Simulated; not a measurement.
Species: Ts I. Configuration: [Rn] 5f14 6d10 7s2 7p(up 2.625, down 2.375) (fractional occupations, a model configuration).

Method: non-relativistic Kohn-Sham, PBE, spin-polarised, spherical densities, point nucleus; relativity is left out, which matters for an element this heavy; computed with a radial shooting solver on a logarithmic mesh with Libxc functionals.

Energy parts (eV):
| part | energy |
|---|---|
| total | -1235557.74 |
| kinetic | 1235366.47 |
| electron-nucleus | -2924107.15 |
| Hartree | 470673.34 |
| exchange-correlation | -17490.41 |

Orbitals (lengths in bohr, moments of r in powers of bohr; <r^-3> diverges for s and p1/2; r(max) is where P^2 peaks):
\begin{tabular}{lrrrrrr}
orbital & occ. & eigenvalue (eV) & r(max) & <r^-3> & <r^4> & <1/r> \\ \hline
1s up & 1 & -165489.1 & 0.008575 & - & 1.243e-07 & 116.4 \\
1s down & 1 & -165489.1 & 0.008575 & - & 1.243e-07 & 116.4 \\
2s up & 1 & -30161.27 & 0.04610 & - & 0.00001873 & 27.88 \\
2s down & 1 & -30161.27 & 0.04610 & - & 0.00001873 & 27.88 \\
2p up & 3 & -29406.46 & 0.03558 & 59520 & 0.00001145 & 27.94 \\
2p down & 3 & -29406.46 & 0.03558 & 59520 & 0.00001145 & 27.94 \\
3s up & 1 & -8267.539 & 0.1228 & - & 0.0005598 & 11.21 \\
3s down & 1 & -8267.537 & 0.1228 & - & 0.0005598 & 11.21 \\
3p up & 3 & -7878.511 & 0.1145 & 14160 & 0.0004744 & 11.19 \\
3p down & 3 & -7878.509 & 0.1145 & 14160 & 0.0004744 & 11.19 \\
3d up & 5 & -7150.899 & 0.08842 & 2641 & 0.0002886 & 11.17 \\
3d down & 5 & -7150.897 & 0.08842 & 2641 & 0.0002886 & 11.17 \\
4s up & 1 & -2409.554 & 0.2599 & - & 0.009152 & 5.321 \\
4s down & 1 & -2409.552 & 0.2599 & - & 0.009152 & 5.321 \\
4p up & 3 & -2215.252 & 0.2552 & 4093 & 0.008977 & 5.259 \\
4p down & 3 & -2215.250 & 0.2552 & 4093 & 0.008977 & 5.259 \\
4d up & 5 & -1849.365 & 0.2410 & 722.4 & 0.008321 & 5.141 \\
4d down & 5 & -1849.363 & 0.2410 & 722.4 & 0.008321 & 5.141 \\
4f up & 7 & -1332.548 & 0.1962 & 208.5 & 0.006427 & 4.975 \\
4f down & 7 & -1332.546 & 0.1962 & 208.5 & 0.006427 & 4.975 \\
5s up & 1 & -631.5076 & 0.5032 & - & 0.1224 & 2.667 \\
5s down & 1 & -631.5038 & 0.5032 & - & 0.1224 & 2.667 \\
5p up & 3 & -544.1296 & 0.5091 & 1198 & 0.1348 & 2.589 \\
5p down & 3 & -544.1256 & 0.5091 & 1198 & 0.1348 & 2.589 \\
5d up & 5 & -384.0691 & 0.5208 & 192.6 & 0.1674 & 2.426 \\
5d down & 5 & -384.0646 & 0.5208 & 192.6 & 0.1674 & 2.426 \\
5f up & 7 & -174.9307 & 0.5410 & 44.81 & 0.2728 & 2.133 \\
5f down & 7 & -174.9249 & 0.5410 & 44.81 & 0.2728 & 2.133 \\
6s up & 1 & -123.1724 & 0.9845 & - & 1.992 & 1.265 \\
6s down & 1 & -123.1617 & 0.9845 & - & 1.991 & 1.265 \\
6p up & 3 & -91.6331 & 1.033 & 269.4 & 2.625 & 1.180 \\
6p down & 3 & -91.6220 & 1.033 & 269.4 & 2.623 & 1.180 \\
6d up & 5 & -39.4532 & 1.167 & 33.10 & 5.688 & 0.9848 \\
6d down & 5 & -39.4331 & 1.167 & 33.12 & 5.674 & 0.9852 \\
7s up & 1 & -13.3806 & 2.187 & - & 68.78 & 0.5086 \\
7s down & 1 & -13.2572 & 2.185 & - & 68.85 & 0.5090 \\
7p up & 2.625 & -6.4575 & 2.516 & 29.87 & 155.7 & 0.4226 \\
7p down & 2.375 & -6.3309 & 2.515 & 29.84 & 157.6 & 0.4221 \\
\end{tabular}

The highest occupied level is 7p down at -6.331 eV. Spin moment in Bohr magnetons: 0.25. The density falls to 0.001 e/bohr^3 at r = 4.99 bohr. Summed over all electrons, <r^2> = 107.5 bohr^2, which gives a Langevin (diamagnetic) susceptibility term of -85.2 x 10^-6 cm^3/mol.

Timing: the calculation behind this took 0.27 s of wall time on one thread (processor not recorded).
